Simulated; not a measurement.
All-electron atom: Ac5+ in [Hg] 6p4. Method: scalar-relativistic Kohn-Sham, BLYP, spin-polarised, spherical densities, finite nucleus; open shells are filled with parallel spins first (spin-orbit coupling, left out, can overturn this in heavy ions); Fermi nuclear charge, rms radius 5.6697 fm; computed with a radial shooting solver on a logarithmic mesh with Libxc functionals.

Unscreened Slater integrals over Kohn-Sham orbitals (eV). They are taken over the spin-up orbitals.

\begin{tabular}{lr}
integral & value \\ \hline
F0(6p,6p) & 13.396 \\
F2(6p,6p) & 7.4127 \\
F0(6p,6s) & 14.386 \\
G1(6p,6s) & 9.2001 \\
F0(6p,5d) & 16.128 \\
F2(6p,5d) & 5.6682 \\
G1(6p,5d) & 1.8086 \\
G3(6p,5d) & 1.7148 \\
F0(6s,6s) & 15.778 \\
F0(6s,5d) & 18.438 \\
G2(6s,5d) & 3.3955 \\
F0(5d,5d) & 25.576 \\
F2(5d,5d) & 13.575 \\
F4(5d,5d) & 9.2236 \\
\end{tabular}

Derived for the open shells (J is the average intra-shell exchange parameter used in DFT+U). 6p: J = F2/5 = 1.483 eV.

The calculation behind this took 0.39 s on one thread (processor not recorded).
